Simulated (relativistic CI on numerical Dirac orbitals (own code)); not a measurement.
## Ions with 72 electrons, Hf I to Fr XVI

Calculated at this level of theory: Dirac-Coulomb-Breit CI, separate exchange-only KLI orbitals for each configuration, QED by a radiative potential, valence Slater integrals scaled by 0.9, P86 correlation energy added to each configuration (own radial code, finite nucleus).

Configurations in the expansion (outside the closed core [Kr] 4d10 4f14): 5s2 5p6 5d4, 5s2 5p6 5d3 6s, 5s2 5p6 5d3 5f, 5s2 5p5 5d5, 5s 5p6 5d5, 5s2 5p6 5d3 6d, 5s2 5p6 5d2 6s2, 5s2 5p6 5d 5f 6s2, 5s2 5p6 5d 6s2 6d. Double excitations out of closed p, d and f shells are left out; levels of such configurations are missing from the list, as are those of other unlisted configurations, and high levels can miss mixing partners.

Energies above each ion's lowest level, in cm⁻¹. Levels are followed by their leading LS label, which can pass from one level to another where the coupling changes.

```tsv
Ion	5s2 5p6 5d4 5D_0	5s2 5p6 5d4 5D_1	5s2 5p6 5d4 5D_2	5s2 5p6 5d4 5D_3	5s2 5p6 5d4 3P_1
Hf I					
Ta II	11549.9	11973.8	12163.7	13504.6	
W III	0.0	1529.3	3269.4	4902.1	12175.8
Re IV	0.0	2348.0	4820.9	7047.9	18876.7
Os V	0.0	3537.0	6912.3	9746.4	24123.8
Ir VI	0.0	5047.8	9444.4	12875.7	29293.5
Pt VII	0.0	6870.4	12388.5	16390.5	34730.0
Au VIII	0.0	8998.4	15721.6	20252.3	40564.7
Hg IX	0.0	11427.2	19422.4	24425.4	46862.2
Tl X	0.0	14154.6	23471.0	28879.5	53661.1
Pb XI	?	?	?	?	?
Bi XII	54407.5	20509.2	32545.7	38548.5	68871.8
At XIV	70058.8	28091.5	42849.1	49185.3	86384.6
Rn XV	78844.2	32360.3	48449.0	54878.3	96059.8
Fr XVI	88294.2	36959.0	54348.7	60836.8	106377.0
```

(1) Fill in the row of Pb XI.

In the calculation the lowest level changes from 5s2 5p6 5d2 6s2 3F_2 to 5s2 5p6 5d3 6s 5F_1 at Ta II; from 5s2 5p6 5d3 6s 5F_1 to 5s2 5p6 5d4 5D_0 at W III.

Between Z = 83 and 87 the energy of 5s2 5p6 5d4 5D_0 follows a local power law Z^10.3. For orientation: electrostatic splittings inside a shell grow about linearly with the screened charge, excitations that change n as its square, and fine structure as its fourth power; written in Z itself the exponents are larger, since the screened charge grows faster in proportion.

The members near neutrality are the least accurate: they can be off by several eV, miss lower levels of configurations outside the list, or start from a wrong lowest level.

## Answers

(1) 5s2 5p6 5d4 5D_0 47506.2, 5s2 5p6 5d4 5D_1 17181.0, 5s2 5p6 5d4 5D_2 27850.1, 5s2 5p6 5d4 5D_3 33591.7, 5s2 5p6 5d4 3P_1 60989.7 (cm⁻¹).

Timing: 15 timed runs behind this took 1.3 to 2.1 s of wall time each (median 1.4 s), on one thread of AMD EPYC 7R43 (Zen 3). The hosts were shared, so the times are rough.
